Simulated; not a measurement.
Reactions of CH9AlBNSi, SMILES `C[SiH2][B](N)[AlH2]`.

Gas-phase electronic energies from the program, PBE0-D4/def2-TZVP geometries. CBS: MP2 limit from def2 TZ/QZ plus the TZ coupled-cluster correction, frozen cores. Double bonds are as drawn, so ΔE can hold a change between cis and trans. Elements past krypton have def2 core potentials. For Se, Sn outer-core shells are correlated without core-valence functions, which leaves a few kJ/mol of doubt a bond. Scalar relativity is left out up to krypton. One conformer a species, not always the lowest.

**Question.** Order these by ΔE at CCSD(T)/CBS, lowest first. (Best estimate.)
A. `C[SiH2][B](N)[AlH2]` + `F/C=C\S` → `F/C=C/[S][AlH2]` + `C[SiH2]BN`
B. `C[SiH2][B](N)[AlH2]` + `C[SiH](N)Cl` → `C[SiH2][SiH](C)Cl` + `N[B](N)[AlH2]`
C. `C[SiH2][B](N)[AlH2]` + `F[SiH]([SiH3])O[SiH3]` → `[AlH2][SiH]([SiH3])O[SiH3]` + `C[SiH2]B(N)F`
D. `C[SiH2][B](N)[AlH2]` + `C[SeH]` → `C[Se][AlH2]` + `C[SiH2]BN`
E. `C[SiH2][B](N)[AlH2]` + `CCNC` → `CC[N](C)[AlH2]` + `C[SiH2]BN`
F. `C[SiH2][B](N)[AlH2]` + `[CH3][SnH3]` → `C[SiH2]BN` + `[CH3][SnH2][AlH2]`

**Answer.** D (-37.3 kcal/mol), A (-32.6 kcal/mol), E (-29.5 kcal/mol), F (-17.4 kcal/mol), B (-8.6 kcal/mol), C (-1.4 kcal/mol).

Largest T1 diagnostic: 0.013, for `C[SiH2][B](N)[AlH2]`.

Wall-clock times of runs on species here: PBE0-D4/def2-TZVP vibrational analysis (13 runs), 30 s to 3.5 min each. They ran on 2 to 4 threads of various AMD EPYC, Arm Neoverse and Intel Xeon processors (where recorded), plus one NVIDIA H100 GPU for one of the runs. Some shared hosts and GPUs; development build.
